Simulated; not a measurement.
Reactions of CH$_{8}$SeSi$_{2}$ (`C[SiH2][Se][SiH3]`).

Isolated molecules relaxed with PBE0-D4/def2-TZVP; ΔE leaves out vibrations. CBS: MP2 limit from def2 TZ/QZ plus the TZ coupled-cluster correction, frozen cores. This one scheme is used for every species. Double bonds are as drawn, so ΔE can hold a change between cis and trans. For Ga, Se outer-core shells are correlated without core-valence functions, which leaves a few kJ/mol of doubt a bond. Scalar relativity is left out up to krypton. One conformer a species, not always the lowest. Close contacts that the SMILES don't draw, and that count in the energies: Ga···O 2.24 Å in `O[SiH2][CH2][GaH2]`.

(1) Order these by ΔE at CCSD(T)/CBS, lowest first. (An estimate is asked.)
A. `C[SiH2][Se][SiH3]` → `[SiH3][SiH2]C[SeH]`
B. `C[SiH2][Se][SiH3]` + `CCNC=S` → `CC[Se][SiH2]C` + `[SiH3]NC=S`
C. `C[SiH2][Se][SiH3]` → `[SiH3]C[Se][SiH3]`
D. `C[SiH2][Se][SiH3]` + `O[SiH2][CH2][GaH2]` → `O[SiH2][Se][SiH3]` + `C[SiH2][CH2][GaH2]`
E. `C[SiH2][Se][SiH3]` + `F/C=[C](\F)[AlH2]` → `C[SiH2]/C(F)=C\F` + `[AlH2][Se][SiH3]`
F. `C[SiH2][Se][SiH3]` → `C[SiH2][SiH2][SeH]`
G. `C[SiH2][Se][SiH3]` + NH₃ → `N[SiH2][Se][SiH3]` + CH₄
H. `C[SiH2][Se][SiH3]` + `[SiH3][CH2][AlH][GaH2]` → `C[SiH2][AlH][GaH2]` + `[SiH3]C[Se][SiH3]`

Largest T1 diagnostic: 0.017, for `[SiH3]NC=S`.

## Answers

(1) G (-56.3 kJ/mol), E (-41.7 kJ/mol), B (+13.3 kJ/mol), D (+25.5 kJ/mol), F (+68.1 kJ/mol), C (+123.3 kJ/mol), H (+136.0 kJ/mol), A (+179.0 kJ/mol).

Wall-clock times of runs on species here: PBE0-D4/def2-TZVP vibrational analysis (11 runs), 1.7 s to 4.2 min each. They ran on 2 to 4 threads of various AMD EPYC, Arm Neoverse and Intel Xeon processors (where recorded), plus one NVIDIA H100 GPU for one of the runs. Some shared hosts and GPUs; development build.
